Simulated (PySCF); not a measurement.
## What went wrong, or what changed?

The sound run of Lu(HCOO)3 (singlet in the valence; each metal's 4f electrons, 14 of them, lie in its core potential, out of spins and levels) uses PySCF 2.14.0, RKS B3LYP, Lu lcecp-1-SVP with ECP60, O def2-SVP, C def2-SVP, H def2-SVP; non-relativistic Hamiltonian with scalar-relativistic core potentials where named; density fitting; no spin-orbit coupling, grid (50, 194), threshold 1e-8 and 55 cycles at the relaxed geometry. This run, with dm0 from free metal ions and neutral atoms, differs:

```python
mol = gto.M(atom='''
Lu    -0.00000     0.00000     0.00000
O      1.99790     0.42878     1.01487
O      1.99790    -0.42877    -1.01487
C      2.62266     0.00001    -0.00000
H      3.73219     0.00001    -0.00000
O     -1.37028     1.51584     1.01487
O     -0.62763     1.94462    -1.01487
C     -1.31134     2.27129     0.00000
H     -1.86611     3.23216     0.00000
O     -0.62761    -1.94462     1.01487
O     -1.37027    -1.51585    -1.01487
C     -1.31132    -2.27130     0.00000
H     -1.86608    -3.23218     0.00000''',
    basis={'Lu': 'lcecp-1-SVP', 'O': 'def2-SVP', 'C': 'def2-SVP', 'H': 'def2-SVP'},
    ecp={'Lu': 'lcecp-1-SVP'},
    charge=4, spin=0)
mf = dft.RKS(mol, xc='B3LYP')
mf.grids.atom_grid = (50, 194)  # f atoms: unpruned, at least (60, 302)
mf = mf.density_fit()  # fitting sets: Lu AutoAux, O def2-universal-JKFIT, C def2-universal-JKFIT, H def2-universal-JKFIT
mf.conv_tol = 1e-08; mf.max_cycle = 79
mf.kernel(dm0)
mf.nuc_grad_method().kernel()
```

What was changed, and how did it end?

The charge was changed. It converged in 36 cycles, largest force component 3.48 eV/Å. The cycle limit differs too. These settings are unsound on purpose: the numbers aren't the compound's.
```
init E= -592.268841703088
cycle= 1 E= -601.959428609261  delta_E= -9.69  |g|=  3.5  |ddm|= 4.59
cycle= 2 E= -594.445756058667  delta_E= 7.51  |g|= 6.73  |ddm|= 7.34
cycle= 3 E= -603.312713965608  delta_E= -8.87  |g|= 1.64  |ddm|= 5.97
cycle= 4 E= -599.612461578554  delta_E=  3.7  |g|= 3.35  |ddm|=    4
cycle= 5 E= -603.97075208668  delta_E= -4.36  |g|= 1.23  |ddm|= 2.79
...
cycle= 34 E= -604.548210946752  delta_E= -8.85e-08  |g|= 0.000341  |ddm|= 0.0019
cycle= 35 E= -604.548210995737  delta_E= -4.9e-08  |g|= 0.000115  |ddm|= 0.0017
cycle= 36 E= -604.548211000141  delta_E= -4.4e-09  |g|= 6.39e-05  |ddm|= 0.000207
Extra cycle  E= -604.5482109344  delta_E= 6.57e-08  |g|= 0.000488  |ddm|= 0.000507
converged SCF energy = -604.5482109344
```

Run from Python with OMP_NUM_THREADS=4; the lines above give its settings.
It took 18 s on 4 threads of Arm Neoverse V1, on a shared host.

An lcecp potential fixes the number of 4f electrons, so in runs with it no electron can move into or out of that shell.
